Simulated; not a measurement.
Born–Oppenheimer molecular dynamics of BF₂H₆NSi (11 atoms, charge 0, multiplicity 1). It starts from a rough guess of a transition structure, not a stationary point.

Theory: UHF/STO-3G.

```yaml
ensemble: NVE (velocity Verlet)
time_step: 0.5 fs
steps_asked: 150
starting_velocities_drawn_for: 300 K
seed: 153402
```

Frames 2.5 fs apart, positions in Å, forces in eV/Å.

Velocities at 5.0 fs (Å/ps):

```
B 1.94 -0.71 1.21
Si -0.04 -3.04 -0.99
F 0.14 0.46 0.63
F 2.29 4.28 -2.17
H 6.23 122.13 -6.86
N -9.31 -7.83 0.73
H -2.04 -6.55 20.58
H 0.11 4.36 -14.56
H 12.40 8.44 19.16
H 35.74 -0.17 1.80
H 11.41 -16.42 13.37
```

```xyz
11
Properties=species:S:1:pos:R:3:forces:R:3 time_fs=5.0 energy_less_start_eV=-0.738 T=948
B -0.783 -0.397 -0.414 2.98 -2.96 -1.25
Si 1.218 -0.785 0.624 -3.13 0.25 -1.39
F -0.724 -0.818 -1.720 -0.08 1.09 1.13
F -1.798 -0.857 0.261 -1.56 -0.28 1.13
H -0.071 1.064 -0.075 11.82 -0.52 5.48
N -0.845 1.345 -0.381 -11.66 4.13 -6.34
H 2.402 -0.536 -0.080 0.52 0.13 -0.74
H 1.479 -0.193 1.859 -0.19 0.86 0.87
H 1.220 -2.139 0.966 0.12 -0.97 -0.05
H -1.502 1.891 0.207 0.95 -0.88 0.28
H -0.774 1.841 -1.298 0.21 -0.83 0.87
11
Properties=species:S:1:pos:R:3:forces:R:3 time_fs=7.5 energy_less_start_eV=-1.971 T=1980
B -0.769 -0.406 -0.414 3.59 -1.83 -0.46
Si 1.215 -0.792 0.621 -2.90 -0.15 -0.79
F -0.724 -0.815 -1.717 -0.03 0.99 0.77
F -1.795 -0.847 0.257 -1.65 -0.48 1.21
H 0.182 1.385 0.023 -4.60 0.55 -1.40
N -0.883 1.329 -0.389 7.92 -1.37 1.82
H 2.417 -0.547 -0.054 0.50 0.13 -0.82
H 1.474 -0.155 1.850 -0.33 0.68 0.49
H 1.255 -2.147 1.012 0.11 -0.54 -0.12
H -1.418 1.887 0.236 -1.92 1.07 1.27
H -0.750 1.792 -1.266 -0.70 0.95 -1.96
11
Properties=species:S:1:pos:R:3:forces:R:3 time_fs=10.0 energy_less_start_eV=-0.925 T=1095
B -0.736 -0.426 -0.416 2.78 -1.52 0.84
Si 1.205 -0.800 0.615 -1.13 -0.28 0.16
F -0.724 -0.809 -1.711 0.08 0.72 0.09
F -1.796 -0.838 0.257 -0.87 -0.33 0.76
H 0.283 1.718 0.085 -6.70 -2.72 -2.84
N -0.897 1.312 -0.393 9.25 4.80 3.81
H 2.456 -0.553 -0.074 -0.75 -0.05 -0.14
H 1.448 -0.080 1.865 -0.56 -0.16 -0.83
H 1.295 -2.184 1.051 -0.06 0.65 -0.39
H -1.420 1.920 0.312 -0.68 -1.14 -1.71
H -0.766 1.782 -1.319 -1.35 0.02 0.24
11
Properties=species:S:1:pos:R:3:forces:R:3 time_fs=12.5 energy_less_start_eV=-2.344 T=2298
B -0.687 -0.454 -0.414 1.13 -1.28 1.91
Si 1.193 -0.808 0.610 -0.16 0.08 0.22
F -0.723 -0.801 -1.705 0.23 0.48 -0.41
F -1.801 -0.830 0.260 0.41 0.02 0.10
H 0.007 1.898 -0.014 -1.34 -3.10 -1.20
N -0.872 1.313 -0.381 4.06 6.64 0.81
H 2.454 -0.560 -0.104 -1.22 -0.08 0.18
H 1.390 -0.012 1.837 -0.47 -0.54 -1.08
H 1.331 -2.187 1.068 -0.25 0.83 -0.35
H -1.472 1.894 0.303 -0.97 -1.94 -2.07
H -0.860 1.774 -1.364 -1.43 -1.12 1.89
11
Properties=species:S:1:pos:R:3:forces:R:3 time_fs=15.0 energy_less_start_eV=-2.162 T=2164
B -0.632 -0.489 -0.402 -0.53 -1.18 1.96
Si 1.180 -0.816 0.605 -0.76 0.37 -0.59
F -0.722 -0.791 -1.700 0.39 0.40 -0.32
F -1.804 -0.823 0.263 1.62 0.39 -0.45
H -0.268 1.985 -0.148 10.08 7.26 3.47
N -0.836 1.336 -0.369 -7.67 -4.72 -3.89
H 2.386 -0.571 -0.127 -0.34 0.15 -0.22
H 1.305 0.028 1.751 -0.14 -0.05 -0.01
H 1.354 -2.146 1.066 -0.24 -0.20 0.12
H -1.588 1.759 0.184 -1.74 -1.38 0.28
H -1.036 1.705 -1.316 -0.68 -1.04 -0.36
11
Properties=species:S:1:pos:R:3:forces:R:3 time_fs=17.5 energy_less_start_eV=-2.394 T=2350
B -0.580 -0.530 -0.379 -2.30 -0.87 0.79
Si 1.166 -0.823 0.599 -1.37 0.17 -0.92
F -0.720 -0.780 -1.697 0.59 0.31 0.30
F -1.802 -0.814 0.264 2.38 0.49 -0.66
H -0.138 2.298 -0.147 -3.26 -4.76 -0.75
N -0.821 1.353 -0.367 -0.45 5.19 0.48
H 2.299 -0.573 -0.164 0.81 0.40 -0.77
H 1.212 0.066 1.664 0.16 0.58 1.02
H 1.364 -2.116 1.071 -0.11 -0.96 0.52
H -1.779 1.543 0.074 2.07 -0.37 1.39
H -1.245 1.578 -1.285 1.48 -0.18 -1.41
11
Properties=species:S:1:pos:R:3:forces:R:3 time_fs=20.0 energy_less_start_eV=-1.310 T=1427
B -0.541 -0.577 -0.352 -3.89 -0.34 -0.96
Si 1.149 -0.830 0.591 0.10 0.04 0.12
F -0.716 -0.768 -1.692 0.80 0.19 1.11
F -1.793 -0.803 0.264 2.63 0.44 -0.60
H -0.140 2.392 -0.169 -4.49 -4.97 -0.85
N -0.811 1.387 -0.366 -3.49 2.31 -1.65
H 2.252 -0.553 -0.242 0.36 0.19 -0.22
H 1.127 0.132 1.630 0.37 -0.07 0.41
H 1.366 -2.135 1.104 -0.12 -0.07 0.23
H -1.858 1.311 0.043 4.12 1.49 1.57
H -1.365 1.441 -1.319 3.60 0.79 0.84
11
Properties=species:S:1:pos:R:3:forces:R:3 time_fs=22.5 energy_less_start_eV=-1.992 T=1993
B -0.524 -0.625 -0.330 -4.58 -0.31 -2.46
Si 1.132 -0.837 0.583 1.97 0.38 1.06
F -0.709 -0.756 -1.683 0.92 0.04 1.60
F -1.776 -0.791 0.262 2.28 0.27 -0.28
H -0.374 2.236 -0.233 2.54 6.47 1.55
N -0.817 1.429 -0.372 -6.72 -9.77 -3.57
H 2.224 -0.523 -0.330 -0.57 -0.23 0.78
H 1.065 0.192 1.619 0.55 -0.99 -0.46
H 1.361 -2.158 1.149 -0.14 0.89 -0.24
H -1.712 1.162 0.105 1.56 1.98 1.61
H -1.286 1.349 -1.316 2.19 1.27 0.41
11
Properties=species:S:1:pos:R:3:forces:R:3 time_fs=25.0 energy_less_start_eV=-2.331 T=2283
B -0.531 -0.675 -0.322 -3.63 -0.60 -2.93
Si 1.120 -0.843 0.577 2.10 0.65 0.98
F -0.699 -0.743 -1.670 0.83 -0.18 1.29
F -1.752 -0.779 0.258 1.13 -0.14 0.29
H -0.517 2.381 -0.221 0.16 0.25 0.30
N -0.844 1.436 -0.390 3.84 0.57 1.78
H 2.168 -0.505 -0.376 -0.43 -0.37 0.88
H 1.035 0.199 1.586 0.56 -0.82 -0.29
H 1.348 -2.134 1.183 0.02 0.60 -0.24
H -1.490 1.114 0.267 -2.73 0.13 1.35
H -1.096 1.322 -1.314 -1.87 -0.09 -3.41
11
Properties=species:S:1:pos:R:3:forces:R:3 time_fs=27.5 energy_less_start_eV=-0.942 T=1109
B -0.557 -0.729 -0.329 -0.91 -0.45 -2.23
Si 1.111 -0.848 0.574 0.60 0.34 0.23
F -0.687 -0.731 -1.653 0.49 -0.50 -0.04
F -1.724 -0.767 0.256 -1.06 -0.66 1.14
H -0.609 2.609 -0.182 -1.24 -6.61 -1.52
N -0.864 1.439 -0.404 3.14 7.14 2.99
H 2.091 -0.507 -0.376 0.72 -0.13 -0.05
H 1.038 0.162 1.540 0.39 0.36 0.71
H 1.337 -2.079 1.204 0.34 -0.58 0.18
H -1.387 1.096 0.473 -0.59 1.01 -3.76
H -0.989 1.300 -1.445 -1.87 0.07 2.35
11
Properties=species:S:1:pos:R:3:forces:R:3 time_fs=30.0 energy_less_start_eV=-1.493 T=1567
B -0.588 -0.785 -0.348 2.13 -0.41 -0.67
Si 1.104 -0.852 0.571 -0.36 -0.13 0.13
F -0.673 -0.720 -1.637 0.06 -0.64 -1.99
F -1.699 -0.757 0.258 -3.30 -0.81 1.95
H -0.764 2.488 -0.224 0.33 -0.78 -0.84
N -0.869 1.470 -0.406 1.48 2.65 0.46
H 2.055 -0.518 -0.376 1.29 0.01 -0.60
H 1.063 0.144 1.533 0.19 0.82 0.93
H 1.346 -2.054 1.235 0.43 -0.85 0.20
H -1.333 1.127 0.485 -0.76 0.03 -3.44
H -0.993 1.281 -1.467 -1.49 0.10 3.86
11
Properties=species:S:1:pos:R:3:forces:R:3 time_fs=32.5 energy_less_start_eV=-1.417 T=1512
B -0.609 -0.844 -0.371 3.61 -0.32 1.26
Si 1.096 -0.856 0.568 0.82 -0.07 0.76
F -0.659 -0.712 -1.626 -0.33 -0.51 -3.72
F -1.685 -0.749 0.265 -4.13 -0.62 2.11
H -0.906 2.410 -0.303 0.25 8.96 0.54
N -0.866 1.508 -0.406 4.59 -3.29 -0.19
H 2.087 -0.530 -0.404 0.27 -0.27 0.28
H 1.100 0.166 1.574 -0.01 -0.18 -0.26
H 1.378 -2.073 1.273 0.14 0.14 -0.43
H -1.340 1.149 0.328 -3.34 -2.50 2.93
H -1.089 1.260 -1.302 -1.87 -1.33 -3.29
```

Of the whole run (75 fs, mean temperature of the second half 1721 K): The conserved energy stayed within 3.3 meV per atom of its start (net change -1.9 meV per atom), so there is no drift, though single steps change it by up to 33 meV in the whole system, a sign of fast motions only just resolved. The system heated up, since it started high on the potential surface and ran downhill. A run of 0.075 ps of so small a system gives no equilibrium averages. The orbitals stay closed-shell, which can raise the energy where a bond breaks towards radicals; this wasn't checked here. Limits of this set-up: minimal basis.

Time of the run: 110 s on 1 thread of Arm Neoverse V1, on a shared host, peak memory 0.09 GiB.
